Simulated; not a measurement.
Harmonic frequencies (cm⁻¹) at PBE0-D4/def2-TZVP from the program: 184, 298, 683, 784, 896, 1055, 1168, 1233, 1389, 1428, 1720, 1834, 2945, 3116, 3402.

Each molecule was computed in one conformer, which needn't be the lowest.

Task: Which molecule is it?
A. `C1=NCO1`
B. `N=CC=O`
C. `NC=C=O`
D. `O[SiH](F)S`

Result: B.

Wall-clock times of runs on species here: PBE0-D4/def2-TZVP vibrational analysis (4 runs), 47 to 82 s each. They ran on 2 threads of Arm Neoverse V1 or Arm Neoverse V2. Shared hosts; development build.
